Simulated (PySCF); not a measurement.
Ground-state electric properties of a mixed set of molecules.

All values: CAM-B3LYP/def2-SVPD (PySCF) at GFN2-xTB geometries, gas phase, one conformer each. Core orbitals are frozen in the response; Δα² is half the sum of the squared differences of the principal polarisabilities.

Question: Rank by mean static polarisability, lowest first.
A. `[SiH3]O[SiH2]c1ccco1`
B. `C/N=C\[SiH2]O[SiH3]`
C. `CC[SiH2]P`
D. `C1OC[SiH2]N[SiH2]1`

Answer: C (11.88 Å³), D (12.36 Å³), B (12.84 Å³), A (14.78 Å³).

Question: Rank by polarisability anisotropy Δα, lowest first.
A. `[CH3:1]/[N:2]=[CH:3]\[SiH2:4][O:5][SiH3:6]` with N2–C3–Si4–O5 178°
B. `[CH2:1]1[O:2][CH2:3][SiH2:4][NH:5][SiH2:6]1` with Si6–C1–O2–C3 73°, C1–O2–C3–Si4 -74°, O2–C3–Si4–N5 43°, C3–Si4–N5–Si6 -23°
C. `[CH3:1][CH2:2][SiH2:3][PH2:4]` with C1–C2–Si3–P4 173°, C2–Si3–P4–H 175° and 82°
D. `[SiH3:1][O:2][SiH2:3][c:4]1[cH:5][cH:6][cH:7][o:8]1` with O2–Si3–C4–C5 -2°

Answer: B (2.57 Å³), C (4.17 Å³), A (5.15 Å³), D (6.08 Å³).

All values together:

| SMILES | formula | μ (D) | HOMO (eV) | LUMO (eV) | α (Å³) | Δα (Å³) | electrons | α per electron (Å³) |
| --- | --- | --- | --- | --- | --- | --- | --- | --- |
| CC[SiH2]P | C2H9PSi | 0.94 | -8.62 | 1.06 | 11.88 | 4.17 | 50 | 0.238 |
| C/N=C\[SiH2]O[SiH3] | C2H9NOSi2 | 1.17 | -8.16 | 0.31 | 12.84 | 5.15 | 64 | 0.201 |
| C1OC[SiH2]N[SiH2]1 | C2H9NOSi2 | 1.34 | -8.03 | 0.86 | 12.36 | 2.57 | 64 | 0.193 |
| [SiH3]O[SiH2]c1ccco1 | C4H8O2Si2 | 1.04 | -8.01 | 0.78 | 14.78 | 6.08 | 76 | 0.194 |

Conformers: `[CH3:1][CH2:2][SiH2:3][PH2:4]` with C1–C2–Si3–P4 173°, C2–Si3–P4–H 175° and 82°; `[CH3:1]/[N:2]=[CH:3]\[SiH2:4][O:5][SiH3:6]` with N2–C3–Si4–O5 178°; `[CH2:1]1[O:2][CH2:3][SiH2:4][NH:5][SiH2:6]1` with Si6–C1–O2–C3 73°, C1–O2–C3–Si4 -74°, O2–C3–Si4–N5 43°, C3–Si4–N5–Si6 -23°; `[SiH3:1][O:2][SiH2:3][c:4]1[cH:5][cH:6][cH:7][o:8]1` with O2–Si3–C4–C5 -2°.

Run times: 4 timed runs behind this (TDDFT CAM-B3LYP/def2-SVPD; inputs of 13 to 16 atoms) needed 18 s to 1.7 min of wall time each, on one thread of various AMD EPYC and Arm Neoverse processors (where recorded). Some hosts were shared with other jobs.
